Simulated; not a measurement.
Basis-set series for `CO[SiH](Cl)Cl`. Total charge 0; spin multiplicity 1. The structure was optimised at the PBE0-D4/def2-TZVP level. It is one conformer, not always the lowest.

| functional | basis | functions | energy (Eh) | HOMO (eV) | LUMO (eV) |
| --- | --- | --- | --- | --- | --- |
| PBE0-D4 | def2-TZVPP | 244 | -1325.31545 | -8.89 | 0.60 |
| PBE0-D4 | def2-QZVPP | 444 | -1325.35932 | -8.92 | 0.36 |
| ωB97M-V | def2-TZVPP | 244 | -1325.75574 | -11.22 | 2.49 |
| ωB97M-V | def2-QZVPP | 444 | -1325.79736 | -11.27 | 1.83 |

(1) Give the rows for def2-SVP. (Best estimate.)

## Answers

(1) The calculation gave: 
```tsv
functional	basis	functions	energy (Eh)	HOMO (eV)	LUMO (eV)
PBE0-D4	def2-SVP	102	-1324.75099	-8.78	1.10
ωB97M-V	def2-SVP	102	-1325.19036	-11.07	3.20
```

Positive LUMOs are unbound and depend on the basis.

Results of the Gaussian-basis code of the program.

Wall-clock times of runs on this molecule (9 atoms): PBE0-D4/def2-SVP single point, 1.1 s; PBE0-D4/def2-TZVP vibrational analysis, 2.3 min. They ran on 4 threads of Arm Neoverse V1. The hosts were shared, so the times are rough. The program was a development build.
